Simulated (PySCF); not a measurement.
Ga(F)2(OH)(NH3) (F2GaH4NO), SMILES N.[OH][Ga]([F])[F] (of its parts, which are bonded in the computed structure), neutral, multiplicity 1.

Geometry: PBE0-D3(BJ)/def2-SVP. The structure was generated by enumeration; whether it is a known compound was not checked. One conformer was computed; it need not be the lowest.

Method: PBE0-D3(BJ)/def2-SVP (PySCF).

Frequencies are harmonic and unscaled.

```json
[
 {"mode": "1", "ν (cm⁻¹)": "87", "IR (km/mol)": "16.2", "Raman (Å⁴/amu)": "1.3", "depolarisation": "0.75", "moving atoms (share of kinetic energy)": "H 44 %, F 36 %, N 18 %"},
 {"mode": "2", "ν (cm⁻¹)": "111", "IR (km/mol)": "9.8", "Raman (Å⁴/amu)": "0.3", "depolarisation": "0.74", "moving atoms (share of kinetic energy)": "N 29 %, O 25 %, H 24 %, F 15 %"},
 {"mode": "3", "ν (cm⁻¹)": "134", "IR (km/mol)": "57.1", "Raman (Å⁴/amu)": "0.9", "depolarisation": "0.75", "moving atoms (share of kinetic energy)": "H 64 %, F 15 %, Ga 10 %, N 10 %"},
 {"mode": "4", "ν (cm⁻¹)": "150", "IR (km/mol)": "2.2", "Raman (Å⁴/amu)": "0.0", "depolarisation": "–", "moving atoms (share of kinetic energy)": "H 98 %"},
 {"mode": "5", "ν (cm⁻¹)": "195", "IR (km/mol)": "21.3", "Raman (Å⁴/amu)": "0.6", "depolarisation": "0.75", "moving atoms (share of kinetic energy)": "F 81 %, Ga 15 %"},
 {"mode": "6", "ν (cm⁻¹)": "206", "IR (km/mol)": "80.8", "Raman (Å⁴/amu)": "0.6", "depolarisation": "0.75", "moving atoms (share of kinetic energy)": "O 56 %, F 25 %, Ga 10 %, H 8 %"},
 {"mode": "7", "ν (cm⁻¹)": "215", "IR (km/mol)": "77.5", "Raman (Å⁴/amu)": "0.6", "depolarisation": "0.70", "moving atoms (share of kinetic energy)": "F 39 %, Ga 29 %, O 20 %"},
 {"mode": "8", "ν (cm⁻¹)": "422", "IR (km/mol)": "10.5", "Raman (Å⁴/amu)": "1.5", "depolarisation": "0.11", "moving atoms (share of kinetic energy)": "N 64 %, Ga 19 %, H 17 %"},
 {"mode": "9", "ν (cm⁻¹)": "644", "IR (km/mol)": "13.3", "Raman (Å⁴/amu)": "6.6", "depolarisation": "0.04", "moving atoms (share of kinetic energy)": "F 66 %, O 15 %, H 14 %"},
 {"mode": "10", "ν (cm⁻¹)": "646", "IR (km/mol)": "6.8", "Raman (Å⁴/amu)": "1.1", "depolarisation": "0.75", "moving atoms (share of kinetic energy)": "H 71 %, N 15 %, F 13 %"},
 {"mode": "11", "ν (cm⁻¹)": "657", "IR (km/mol)": "10.8", "Raman (Å⁴/amu)": "2.3", "depolarisation": "0.19", "moving atoms (share of kinetic energy)": "H 60 %, O 21 %, N 13 %"},
 {"mode": "12", "ν (cm⁻¹)": "712", "IR (km/mol)": "117.9", "Raman (Å⁴/amu)": "0.6", "depolarisation": "0.75", "moving atoms (share of kinetic energy)": "F 62 %, Ga 28 %, H 9 %"},
 {"mode": "13", "ν (cm⁻¹)": "728", "IR (km/mol)": "161.6", "Raman (Å⁴/amu)": "1.2", "depolarisation": "0.41", "moving atoms (share of kinetic energy)": "O 48 %, Ga 27 %, F 18 %"},
 {"mode": "14", "ν (cm⁻¹)": "798", "IR (km/mol)": "80.2", "Raman (Å⁴/amu)": "1.4", "depolarisation": "0.75", "moving atoms (share of kinetic energy)": "H 91 %"},
 {"mode": "15", "ν (cm⁻¹)": "1195", "IR (km/mol)": "208.7", "Raman (Å⁴/amu)": "0.0", "depolarisation": "–", "moving atoms (share of kinetic energy)": "H 82 %, N 18 %"},
 {"mode": "16", "ν (cm⁻¹)": "1615", "IR (km/mol)": "29.1", "Raman (Å⁴/amu)": "6.1", "depolarisation": "0.75", "moving atoms (share of kinetic energy)": "H 95 %"},
 {"mode": "17", "ν (cm⁻¹)": "1615", "IR (km/mol)": "28.7", "Raman (Å⁴/amu)": "5.5", "depolarisation": "0.75", "moving atoms (share of kinetic energy)": "H 95 %"},
 {"mode": "18", "ν (cm⁻¹)": "3496", "IR (km/mol)": "27.4", "Raman (Å⁴/amu)": "75.4", "depolarisation": "0.01", "moving atoms (share of kinetic energy)": "H 98 %"},
 {"mode": "19", "ν (cm⁻¹)": "3629", "IR (km/mol)": "81.4", "Raman (Å⁴/amu)": "31.8", "depolarisation": "0.74", "moving atoms (share of kinetic energy)": "H 92 %, N 8 %"},
 {"mode": "20", "ν (cm⁻¹)": "3634", "IR (km/mol)": "78.6", "Raman (Å⁴/amu)": "35.0", "depolarisation": "0.75", "moving atoms (share of kinetic energy)": "H 92 %, N 8 %"},
 {"mode": "21", "ν (cm⁻¹)": "3939", "IR (km/mol)": "65.2", "Raman (Å⁴/amu)": "106.3", "depolarisation": "0.27", "moving atoms (share of kinetic energy)": "H 94 %"}
]
```
